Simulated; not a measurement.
Coupled-cluster diagnostics for ZnEt2 (C₄H₁₀Zn).

Geometry of the singlet (PBE-D4/def2-SVP):

```xyz
15

C     1.206   -0.844    1.297
C     2.529   -0.104    1.550
C    -1.211    0.852   -1.293
C    -2.524    0.099   -1.553
Zn   -0.001    0.006    0.002
H     1.407   -1.880    0.942
H     0.646   -0.967    2.252
H     3.173   -0.629    2.290
H     3.133    0.002    0.624
H     2.367    0.922    1.943
H    -0.648    0.984   -2.245
H    -1.424    1.884   -0.934
H    -3.172    0.619   -2.294
H    -2.350   -0.924   -1.950
H    -3.131   -0.018   -0.630
```

Correlated methods freeze 13 core orbitals. Another isomer (singlet) lies 0.23 eV lower at PBE0-D4/def2-TZVP; other spin states weren't run for this one.

Question: Estimate the CCSD(T) correlation energy, the shares of MP2 and (T), T1 and the reference's ⟨S²⟩ for: charge 0, singlet, own geometry in def2-SVP; and the rough time on 4 threads of AMD EPYC 7B13 on a shared host.

Answer: 
```csv
state,basis,correlation (eV),MP2 share (%),(T) share (%),T1,⟨S²⟩ (pure),wall time
"charge 0, singlet, own geometry",def2-SVP,-26.284,93.1,2.9,0.011,0.00 (0.00),15 s
```
Customary marks for T1 are 0.02 (closed shells), 0.045 (open shells) and about 0.05 (3d metals). T1 stays under 0.02 throughout.
